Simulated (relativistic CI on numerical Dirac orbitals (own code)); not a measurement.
## Slater and spin-orbit integrals, Fr XLII

Method of calculation: Dirac-Coulomb-Breit CI, orbitals from a KLI potential per configuration, QED by a radiative potential, unscaled Slater integrals (own radial code, finite nucleus).

Slater integrals F^k, G^k are unscaled and averaged over j, outside the closed core [Ar] 3d10; ζ comes from projecting the Hamiltonian with its Breit term on Σ l·s of the shell.

- 4s2 4p6 4d9 4f: ζ(4d) = 128260, F^2(4d,4f) = 290690, F^4(4d,4f) = 188830, G^1(4d,4f) = 294040, G^3(4d,4f) = 204150, G^5(4d,4f) = 150420, ζ(4f) = 25318 cm⁻¹; <r>(4d) = 0.347, <r^2>(4d) = 0.1378, <r>(4f) = 0.3233, <r^2>(4f) = 0.1187 (bohr units).
- 4s2 4p5 4d10 4f: ζ(4p) = 1.0761e+06, F^2(4p,4f) = 295430, G^2(4p,4f) = 232660, G^4(4p,4f) = 171200, ζ(4f) = 25236 cm⁻¹; <r>(4p) = 0.3439, <r^2>(4p) = 0.1342, <r>(4f) = 0.3234, <r^2>(4f) = 0.1187 (bohr units).
- 4s 4p6 4d10 4f: G^3(4s,4f) = 210210, ζ(4f) = 25485 cm⁻¹; <r>(4s) = 0.3294, <r^2>(4s) = 0.1223, <r>(4f) = 0.3232, <r^2>(4f) = 0.1186 (bohr units).

Averages of the first 10 configurations, taken without configuration mixing, which lowers the lowest level and can move excited configurations by several eV; other configurations of the list can lie among them:

```tsv
Configuration	Parity	States	Average energy above the lowest level (eV)
4s2 4p6 4d10	even	1	0.1
4s2 4p6 4d9 4f	odd	140	288.8
4s2 4p5 4d10 4f	even	84	618.1
4s 4p6 4d10 4f	odd	28	900.1
4s2 4p6 4d9 5s	even	20	652.2
4s2 4p6 4d9 5p	odd	60	770.1
4s2 4p6 4d9 5d	even	100	908.5
4s2 4p5 4d10 5s	odd	12	982.5
4p6 4d10 4f2	even	91	1803.5
4p6 4d9 4f3	odd	3640	2093.1
```

Time and hardware: the run behind this took 1.4 s (wall time) on one thread of Intel Xeon 6975P-C (Granite Rapids). The host was shared, so the time is rough.
